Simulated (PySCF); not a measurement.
**A survey of ³¹P NMR shifts**

PySCF 2.14 calculation with geometry: GFN2-xTB and GIAO PBE0/pcSseg-1 shieldings; non-relativistic, no solvent, a single conformation, one averaged value for each set of equivalent atoms.

Shieldings were converted by a linear fit to measured shifts: ³¹P (scatter 18.1 ppm rms vs H3PO4, solution or neat liquid). A few per cent of atoms miss by over 2 rms, more outside the fitted compound classes.

Task: Give the ³¹P shifts of `FP(F)P(P(F)F)P(F)F`, `C#CC[P@](=S)(C=C)CC`.

Result: 
| compound | environment | δ (ppm) |
| --- | --- | --- |
| [F:1][P:2]([F:3])[P:4]([P:5]([F:6])[F:7])[P:8]([F:9])[F:10] | P2/5/8: phosphorus bonded to 2 F, P (×3) | 262.7 |
| [F:1][P:2]([F:3])[P:4]([P:5]([F:6])[F:7])[P:8]([F:9])[F:10] | P4: phosphorus bonded to 3 P | 32.5 |
| C#CC[P@](=S)(C=C)CC | phosphorus bonded to 3 C, S | 31.5 |

Task: Order these by ³¹P shift, lowest first.
A. P[Si](P)(Cl)CC(Cl)(Cl)Cl
B. O=C(C[SiH3])C(=O)[SiH2][SiH2]P
C. C=C(C)[P@@](=O)(O)CC
D. Cc1csc(C(C)C)p1
E. CO[C@@H]1CC[P@@H](=O)C1

Result: B (-242.4 ppm, phosphorus bonded to Si, 2 H), A (-199.1 ppm, phosphorus bonded to Si, 2 H), E (19.6 ppm, phosphorus bonded to 2 C, O, H, in a 5-membered ring), C (34.9 ppm, phosphorus bonded to 2 C, 2 O), D (184.9 ppm, phosphorus bonded to 2 C, in a 5-membered ring).

Cost: 7 timed runs behind this (PBE0/pcSseg-1 NMR shielding; inputs of 10 to 20 atoms) took 31 s to 2.3 min of wall time each (median 43 s), on one thread of various AMD EPYC, Arm Neoverse and Intel Xeon processors (where recorded). Some hosts were shared with other jobs, which can slow a run.
